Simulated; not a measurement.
Q: Charge is removed step by step from the 5d level of neutral actinium, starting from [Rn] 6d1 7s2. All-electron calculation, scalar-relativistic Kohn-Sham, BLYP, spin-unpolarised, spherical densities, finite nucleus; Fermi nuclear charge, rms radius 5.6697 fm. Program: a radial shooting solver on a logarithmic mesh with Libxc functionals. At the starting occupation the eigenvalue is -79.832 eV. Estimate the energy to remove one whole electron from this level, the eigenvalue at the end, and how far E(n) bends from a straight line.

A: Delta-SCF 87.250 eV; final eigenvalue -95.122 eV; the deviation from the straight line is -1.913 eV at 0.5 electron removed, the largest on the grid computed. Slater's transition state (half an electron removed) gives 87.236 eV. Integrating minus the eigenvalue over the occupation (Janak's theorem) gives 87.316 eV. In this scalar-relativistic scheme the density is built from large components alone, so the theorem holds only approximately. The mean slope of the eigenvalue, de/dn, is 15.3 eV per electron.

Run times: 11 timed runs behind this needed 0.16 to 0.17 s of wall time each (median 0.17 s), on one thread (processor not recorded).
